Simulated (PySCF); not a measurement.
BH5OSi, SMILES BO[SiH3]. Heavy atoms are numbered as in [BH2:1][O:4][SiH3:5]. Hydrogens are named by the atom that carries them.

Coordinates come from a r2SCAN-D4/def2-TZVP optimisation.

Calculation: CAM-B3LYP/def2-TZVPD run with PySCF.

Mulliken values depend strongly on the basis, most of all with diffuse functions as here. ESP charges are fitted to the potential on shells at 1.4 to 2.0 van der Waals radii. Atomic charges (e), one atom of each kind:

```csv
atom,IAO,ESP fit,Mulliken,meta-Löwdin
B1 (BH2),0.18,0.46,0.23,0.15
H on B1,-0.01,-0.15,-0.05,-0.01
O4,-0.62,-0.38,-0.21,-0.57
Si5 (SiH3),0.92,0.44,0.30,0.79
H on Si5,-0.14,-0.08,-0.07,-0.11
```
